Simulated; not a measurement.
Values are calculated unless marked as measured or tabulated.
At23+, 62 electrons, occupied as [Kr] 4d10 4f14 5s2. Code: a radial shooting solver on a logarithmic mesh with Libxc functionals. Model: Dirac Kohn-Sham, PBE, spin-unpolarised, spherical densities, finite nucleus; Fermi nuclear charge, rms radius 5.5391 fm.

Unscreened Slater integrals over Kohn-Sham orbitals (cm^-1). Large and small components are both included.

F0(5s1/2,5s1/2): 273210
F0(5s1/2,4f7/2): 326260
G3(5s1/2,4f7/2): 40704
F0(5s1/2,4f5/2): 327060
G3(5s1/2,4f5/2): 39863
F0(5s1/2,4d5/2): 326400
G2(5s1/2,4d5/2): 39086
F0(4f7/2,4f7/2): 494400
F2(4f7/2,4f7/2): 254300
F4(4f7/2,4f7/2): 164020
F6(4f7/2,4f7/2): 119360
F0(4f7/2,4f5/2): 497420
F2(4f7/2,4f5/2): 255550
F4(4f7/2,4f5/2): 164750
G2(4f7/2,4f5/2): 253740
G4(4f7/2,4f5/2): 163640
G6(4f7/2,4f5/2): 119080
F0(4f7/2,4d5/2): 488000
F2(4f7/2,4d5/2): 243240
F4(4f7/2,4d5/2): 157750
G1(4f7/2,4d5/2): 268780
G3(4f7/2,4d5/2): 177960
G5(4f7/2,4d5/2): 128520
F0(4f5/2,4f5/2): 500510
F2(4f5/2,4f5/2): 256880
F4(4f5/2,4f5/2): 165560
F0(4f5/2,4d5/2): 490810
F2(4f5/2,4d5/2): 243760
F4(4f5/2,4d5/2): 157820
G1(4f5/2,4d5/2): 267290
G3(4f5/2,4d5/2): 177090
G5(4f5/2,4d5/2): 127910
F0(4d5/2,4d5/2): 488020
F2(4d5/2,4d5/2): 248990
F4(4d5/2,4d5/2): 167960

Cost: the run behind this took 0.11 s of wall time on one thread (processor not recorded).
